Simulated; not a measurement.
Question: Ionisation of the curium ion Cm+, [Rn] 5f7 7s2, to [Rn] 5f8 as the strength of local exchange is varied. Calculated with a radial shooting solver on a logarithmic mesh with Libxc functionals: scalar-relativistic Kohn-Sham, Slater X-alpha exchange (alpha = 2/3 is LDA exchange), no correlation, spin-polarised, spherical densities, point nucleus; open shells are filled with parallel spins first (spin-orbit coupling, left out, can overturn this in heavy ions).

| alpha | E(Cm+) (hartree) | exchange (hartree) | IE (eV) | -e of the level emptied (eV) | <r> of it (bohr) |
|---|---|---|---|---|---|
| 0.571 | -31130.1409 | -414.1363 | 12.440 | 8.852 (7s) | 3.652 |
| 0.724 | -31242.3032 | -527.0678 | 11.830 | 9.798 (7s) | 3.544 |
| 0.832 | -31321.7288 | -607.2792 | 11.288 | 10.501 (7s) | 3.470 |
| 0.842 | -31329.0935 | -614.7269 | 11.233 | 10.567 (7s) | 3.463 |
| 0.95 | -31408.7464 | -695.3849 | 10.599 | 11.299 (7s) | 3.393 |
| x | -31200.4683 | -484.8990 | 12.079 | 9.439 (7s) | 3.584 |

Which alpha was used in the last row?

Answer: alpha = 0.667. NIST Atomic Spectra Database: 12.4 +/- 0.4 eV (semi-empirical). The Delta-SCF value meets it near alpha = 0.58. Open shells are spherical and high-spin; term and fine-structure splittings are not resolved. Spin-orbit splitting is averaged out at the scalar-relativistic level.

Timing: 12 timed runs behind this needed 0.45 to 0.49 s of wall time each (median 0.46 s), on one thread (processor not recorded).
